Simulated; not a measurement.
Compare A (`[SiH3]C[O][SbH2]`) with its isomer B (`C[SiH](O)[SbH2]`).

Program: an electronic-structure code. Geometries: PBE0-D4/def2-TZVP. ΔE: electronic, gas phase. CBS: MP2 limit from def2 TZ/QZ plus the TZ coupled-cluster correction, frozen cores. Functionals use def2-TZVPP. B3LYP here is the variant with VWN-RPA as its local correlation; programs differ in this. def2 core potentials past Kr. For Sb outer-core shells are correlated without core-valence functions, which leaves a few kJ/mol of doubt a bond. Each species was taken in one conformer, which may not be the lowest.

A:

```xyz
11

Si   -1.642    0.180   -0.007
C    -0.119   -0.342   -1.002
O     1.052    0.293   -0.515
Sb    1.994   -0.533    1.014
H    -1.843    1.648   -0.094
H    -2.864   -0.520   -0.494
H    -1.416   -0.186    1.421
H    -0.033   -1.440   -1.007
H    -0.239   -0.047   -2.051
H     3.467    0.231    0.596
H     1.645    0.716    2.139
```

B:

Z-matrix (Å, degrees):
```
C
Si 1 1.866
H 1 1.093 2 110.1
H 1 1.094 2 111.0 3 119.5
H 1 1.092 2 110.9 3 -119.7
O 2 1.656 1 111.9 3 179.1
Sb 2 2.571 1 114.0 3 61.3
H 2 1.495 1 108.4 3 -59.2
H 6 0.959 2 117.6 1 61.1
H 7 1.710 2 91.0 1 36.3
H 7 1.711 2 89.7 1 -54.8
```

**Question.** Which isomer does CCSD(T)/CBS put lower? Give the gap. (Estimate.)

**Answer.** The program gave: B, by 58.8 kcal/mol.

**Question.** Give E(B) − E(A) in kcal/mol with HF/def2-TZVPP, CCSD(T)/def2-TZVPP, B2PLYP, B3LYP-D4, ωB97M-V, PBE0-D4, r2SCAN-D4. (An estimate is asked.)

**Answer.** The program gave: HF/def2-TZVPP -57.9, CCSD(T)/def2-TZVPP -58.0, B2PLYP -57.5, B3LYP-D4 -56.1, ωB97M-V -58.2, PBE0-D4 -59.6, r2SCAN-D4 -58.8. None reverses the order clearly.

Largest T1 diagnostic: 0.014.

From PBE to PBE0 (25 % exact exchange), in def2-TZVPP and without D4, E(B) − E(A) moves by −2.9 kcal/mol.

Wall times of runs on species here (11 atoms): PBE0-D4/def2-TZVPP single point (2 runs), 3.5 s each; B3LYP-D4/def2-TZVPP single point (2 runs), 5.5 to 6 s each; B97M-V/def2-TZVPP single point, 7 s; wB97M-V/def2-TZVPP single point (2 runs), 14 to 15 s each; PBE0-D4/def2-TZVP vibrational analysis, 2.3 min; CCSD(T)/def2-TZVPP single point (2 runs), 4.1 min each. They ran on 4 threads of Arm Neoverse V1 (where recorded). Some hosts were shared, and the program was a development build.
